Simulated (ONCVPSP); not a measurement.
## What one change does to a pseudopotential (astatine (At), ONCV)

- Element: At (Z = 85)
- Generator: ONCVPSP 4.0.1
- Type: optimised norm-conserving Vanderbilt (ONCV)
- Functional: revPBE
- Relativity: scalar-relativistic
- Frozen core: [Kr] 4d10 4f14
- Valence charge: 25
- Reference configuration: 5s2 5p6 5d10 6s2 6p5
- Partial waves: 5s+6s: rc 1.20 bohr, ncon 4, nbas 7, qcut 8.1 1/bohr, 2 projectors; 5p+6p: rc 1.35 bohr, ncon 4, nbas 8, qcut 8.1 1/bohr, 2 projectors; 5d: rc 1.55 bohr, ncon 5, nbas 10, qcut 8 1/bohr, 1 projector
- Local potential: polynomial inside 1.00 bohr (lpopt 5, dvloc0 4 Ha)
- Core correction: none

All-electron outer shells of the reference configuration (revPBE, scalar-relativistic, ld1.x):

```json
{"shell": "4d", "level (eV)": "-488.65", "outermost node (bohr)": "0.18", "outermost maximum (bohr)": "0.37"}
{"shell": "4f", "level (eV)": "-194.43", "outermost node (bohr)": "–", "outermost maximum (bohr)": "0.33"}
{"shell": "5s", "level (eV)": "-186.47", "outermost node (bohr)": "0.43", "outermost maximum (bohr)": "0.74"}
{"shell": "5p", "level (eV)": "-116.79", "outermost node (bohr)": "0.46", "outermost maximum (bohr)": "0.82"}
{"shell": "5d", "level (eV)": "-39.58", "outermost node (bohr)": "0.49", "outermost maximum (bohr)": "0.97"}
{"shell": "6s", "level (eV)": "-19.31", "outermost node (bohr)": "0.93", "outermost maximum (bohr)": "1.72"}
{"shell": "6p", "level (eV)": "-6.62", "outermost node (bohr)": "1.07", "outermost maximum (bohr)": "2.19"}
```

Change: all radii scaled by about 1.08 (s 1.30, p 1.46, d 1.68 bohr); local potential polynomial inside 1.08 bohr (lpopt 5, dvloc0 4 Ha).

Cutoffs: the cutoffs (Ha) at which the residual kinetic energy of the hardest occupied pseudo-wave falls to 1 and 0.1 mHa per electron; they do not see the model core or the augmentation charge, which bear on the density cutoff. Errors are all-electron minus pseudo energies relative to the spin-unpolarised reference configuration.

**Question.** Predict the effect on cutoff, ghosts and configuration errors.

**Answer.** The potential gets softer (44 Ha and 98 Ha → 32 Ha and 80 Ha); of the 4 tests that both files solve, the error grows in 1 and shrinks in 0 by more than 15 % and 0.3 meV (median size 20.8 → 21.5 meV); neither file shows a bound ghost. A larger radius leaves more room for a smooth pseudo-wave, so fewer plane waves are needed.

```csv
quantity,base,changed
"cutoff, loose",44 Ha,32 Ha
"cutoff, tight",98 Ha,80 Ha
loose cutoff by channel,"s 44 Ha, p 20 Ha, d 28 Ha","s 32 Ha, p 21 Ha, d 27 Ha"
bound ghosts,none,none
GHOST(+) flags under 300 eV,s at 269.9 eV,none
"error for 5s2 5p6 5d10 6s2 6p4, meV [ΔE 10.43 eV]",-4.5,-4.7
"error for 5s2 5p6 5d10 6s2 6p3, meV [ΔE 29.07 eV]",-14,-14
"error for 5s2 5p6 5d10 6s2 6p2, meV [ΔE 56.62 eV]",-28,-29
"error for 5s1 5p6 5d10 6s2 6p5, meV [ΔE 195.08 eV]",-316,-463
```

Of two timed runs behind this, the shorter took 4.8 s of wall time and the longer 7 s, on one thread (processor not recorded).
